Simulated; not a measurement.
Program: an electronic-structure code.

Input:

```yaml
crystal:
  periodic: [false, false, false]
  atoms:
    - { symbol: B, position_ang: [-0.234277, -1.935138, 0.342716] }
    - { symbol: F, position_ang: [0.604995, -1.244162, 1.11145] }
    - { symbol: F, position_ang: [0.237767, -2.629678, -0.684586] }
    - { symbol: F, position_ang: [-1.511102, -2.034869, 0.688653] }
    - { symbol: H, position_ang: [-0.216047, 0.612135, -0.581762] }
    - { symbol: "N", position_ang: [-0.804513, 0.261991, -1.337954] }
    - { symbol: H, position_ang: [1.186987, 1.047699, 1.185782] }
    - { symbol: "N", position_ang: [1.139859, 2.050432, 0.993817] }
    - { symbol: H, position_ang: [-1.658142, -0.128045, -0.941216] }
    - { symbol: H, position_ang: [-0.307963, -0.476075, -1.834853] }
    - { symbol: H, position_ang: [0.150704, 2.304815, 1.04233] }
    - { symbol: H, position_ang: [1.411633, 2.170794, 0.015622] }
basis:
  gaussian: { orbitals: cc-pVDZ }
hamiltonian:
  xc: b3lyp
neb:
  order_check: false
  images: 5
  f_tol: 0.03
  max_iterations: 8
  max_displacement: 0.02
  optimiser: lbfgs
  final_atoms:
    - { symbol: B, position_ang: [-0.59495561, -1.66214624, -0.26977476] }
    - { symbol: F, position_ang: [0.96181349, -0.55097308, 1.42956468] }
    - { symbol: F, position_ang: [0.41505134, -2.48821766, -0.56616053] }
    - { symbol: F, position_ang: [-1.40634027, -1.97417499, 0.7480356] }
    - { symbol: H, position_ang: [0.1684718, 1.31697339, -0.20221364] }
    - { symbol: "N", position_ang: [-0.86985443, -0.53964998, -1.08713309] }
    - { symbol: H, position_ang: [0.9038464, 0.33619191, 1.10536073] }
    - { symbol: "N", position_ang: [0.65830778, 2.05029002, 0.31178791] }
    - { symbol: H, position_ang: [-1.77788194, -0.09116131, -1.03930402] }
    - { symbol: H, position_ang: [-0.42930136, -0.45857765, -1.99668053] }
    - { symbol: H, position_ang: [0.3050167, 2.14995135, 1.26024992] }
    - { symbol: H, position_ang: [1.6657271, 1.91139322, 0.30626673] }
  initial_path: idpp
  relax_end_points: true
```

Launched with:

```bash
$ dft run input.yaml --threads 2 --pin off --max-ram 3072MiB --backend cpu --events-out ev --progress --plain --runs-dir out
```

Q: What does the program answer?

A: The input was rejected before any iteration.

```
Error: invalid value for `basis.gaussian`: such a run doesn't read neb.relax_end_points; remove what it names
```

Cost: the B3LYP/cc-pVDZ path search behind this (12 atoms in its input) lasted 0.02 s of wall time on 2 threads of Arm Neoverse V2. The host was shared, so the time is rough. The program was a development build.
